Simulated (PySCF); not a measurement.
Isomers of C7H12O2Si, one GFN2-xTB conformer each. Single-point energies are computed at PBE0/pcSseg-1 (PySCF, gas phase, no added dispersion term), electronic only.

| SMILES | GFN2-xTB relative energy (kJ/mol) |
| --- | --- |
| O=C[C@@H]1[SiH2]C[C@@H]1OC1CC1 | 259.1 |
| C#C[C@@H](C[SiH2]O)CC(C)=O | 130.3 |
| CCC1=C(OC)[SiH2]C=CO1 | 177.1 |
| CCC[C@@H]([SiH3])C(=C=O)C=O | 190.1 |
| C=CCC[C@@H]1OCC(=O)[SiH2]1 | 246.2 |
| C#CC[C@](C)([SiH3])CC(=O)O | 209.8 |
| C[Si](C)(C)Oc1ccco1 | 0.0 |
| C[Si](C)(C)Oc1ccoc1 | 18.4 |
| CC#C[SiH2]C(=O)OC(C)C | 217.7 |

Conformers: `[O:1]=[CH:2][C@@H:3]1[SiH2:4][CH2:5][C@@H:6]1[O:7][CH:8]1[CH2:9][CH2:10]1` with O1–C2–C3–Si4 -97°, C5–C6–O7–C8 79°, C6–O7–C8–C9 150°, C2–C3–Si4–C5 -108°, C3–Si4–C5–C6 -10°, Si4–C5–C6–O7 132°, O7–C8–C9–C10 -110°; `[CH:1]#[C:2][C@@H:3]([CH2:4][SiH2:5][OH:6])[CH2:7][C:8]([CH3:9])=[O:10]` with C2–C3–C4–Si5 -175°, C3–C4–Si5–O6 -70°, C4–Si5–O6–H -13°, C2–C3–C7–C8 -73°, C3–C7–C8–C9 85°; `[CH3:1][CH2:2][C:3]1=[C:4]([O:5][CH3:6])[SiH2:7][CH:8]=[CH:9][O:10]1` with C1–C2–C3–C4 -84°, C3–C4–O5–C6 -161°; `[CH3:1][CH2:2][CH2:3][C@@H:4]([SiH3:5])[C:6](=[C:7]=[O:8])[CH:9]=[O:10]` with C1–C2–C3–C4 180°, C2–C3–C4–Si5 173°, C3–C4–C6–C7 -27°, C4–C6–C9–O10 0°; `[CH2:1]=[CH:2][CH2:3][CH2:4][C@@H:5]1[O:6][CH2:7][C:8](=[O:9])[SiH2:10]1` with C1–C2–C3–C4 -122°, C2–C3–C4–C5 62°, C3–C4–C5–O6 178°, C4–C5–O6–C7 -172°, C5–O6–C7–C8 45°, O6–C7–C8–O9 165°, C7–C8–Si10–C5 -7°; `[CH:1]#[C:2][CH2:3][C@:4]([CH3:5])([SiH3:6])[CH2:7][C:8](=[O:9])[OH:10]` with C2–C3–C4–C5 -60°, C3–C4–C7–C8 71°, C4–C7–C8–O9 28°, C7–C8–O10–H -179°; `[CH3:1][Si:2]([CH3:3])([CH3:4])[O:5][c:6]1[cH:7][cH:8][cH:9][o:10]1` with Si2–O5–C6–C7 180°; `[CH3:1][Si:2]([CH3:3])([CH3:4])[O:5][c:6]1[cH:7][cH:8][o:9][cH:10]1` with Si2–O5–C6–C7 0°; `[CH3:1][C:2]#[C:3][SiH2:4][C:5](=[O:6])[O:7][CH:8]([CH3:9])[CH3:10]` with C3–Si4–C5–O6 -107°, Si4–C5–O7–C8 -177°, C5–O7–C8–C9 -155°.

Question: What does PBE0/pcSseg-1 give for the same structures?

Answer: 
```
                        SMILES  PBE0/pcSseg-1 E (Eh)  PBE0/pcSseg-1 (kJ/mol)  GFN2-xTB (kJ/mol)  point group
           C[Si](C)(C)Oc1ccco1            -713.28902                     0.0                0.0           Cs
           C[Si](C)(C)Oc1ccoc1            -713.27769                    29.7               18.4           Cs
    C#C[C@@H](C[SiH2]O)CC(C)=O            -713.21056                   206.0              130.3           C1
   CCC[C@@H]([SiH3])C(=C=O)C=O            -713.20053                   232.3              190.1           C1
         CC#C[SiH2]C(=O)OC(C)C            -713.19861                   237.4              217.7           C1
         CCC1=C(OC)[SiH2]C=CO1            -713.18607                   270.3              177.1           C1
    C#CC[C@](C)([SiH3])CC(=O)O            -713.18107                   283.4              209.8           C1
    C=CCC[C@@H]1OCC(=O)[SiH2]1            -713.17611                   296.4              246.2           C1
O=C[C@@H]1[SiH2]C[C@@H]1OC1CC1            -713.16196                   333.6              259.1           C1
```

Both levels put the same isomer lowest; measured from each level's own lowest isomer, the values differ by up to 93.2 kJ/mol (CCC1=C(OC)[SiH2]C=CO1: 177.1 against 270.3). As drawn, the lowest has an aromatic ring and an Si–O bond, which the highest lacks; the highest has a three-membered ring, a four-membered ring and a C=O bond, which the lowest lacks. Neighbours about 10 kJ/mol apart or less (CCC[C@@H]([SiH3])C(=C=O)C=O and CC#C[SiH2]C(=O)OC(C)C) can change places with a better method, another conformer or zero-point energy.

Question: Which frontier levels, dipoles and rotational constants go with these structures?

Answer: 
| SMILES | HOMO (eV, PBE0/pcSseg-1) | LUMO (eV) | dipole (D) | A, B, C (MHz) |
| --- | --- | --- | --- | --- |
| C[Si](C)(C)Oc1ccco1 | -5.88 | 0.73 | 1.02 | 2287, 709.8, 658.3 |
| C[Si](C)(C)Oc1ccoc1 | -6.18 | 0.41 | 1.77 | 2291, 643.3, 600.5 |
| C#C[C@@H](C[SiH2]O)CC(C)=O | -7.81 | -1.07 | 4.13 | 1542, 886.9, 627.5 |
| CCC[C@@H]([SiH3])C(=C=O)C=O | -7.18 | -1.80 | 2.05 | 1207, 782.1, 642.5 |
| CC#C[SiH2]C(=O)OC(C)C | -7.29 | -0.46 | 2.83 | 1453, 595.9, 497.3 |
| CCC1=C(OC)[SiH2]C=CO1 | -5.95 | -0.07 | 0.79 | 1315, 1160, 662.2 |
| C#CC[C@](C)([SiH3])CC(=O)O | -7.86 | -0.12 | 2.07 | 1267, 1043, 698.0 |
| C=CCC[C@@H]1OCC(=O)[SiH2]1 | -6.48 | -1.35 | 2.62 | 2186, 643.9, 573.9 |
| O=C[C@@H]1[SiH2]C[C@@H]1OC1CC1 | -6.89 | -0.56 | 4.55 | 1915, 683.7, 547.5 |

Cost: 9 timed runs behind this (PBE0/pcSseg-1 NMR shielding; inputs of 22 atoms) took 51 s to 3.4 min of wall time each (median 78 s), on one thread of various Arm Neoverse and Intel Xeon processors (where recorded). Some hosts were shared with other jobs.
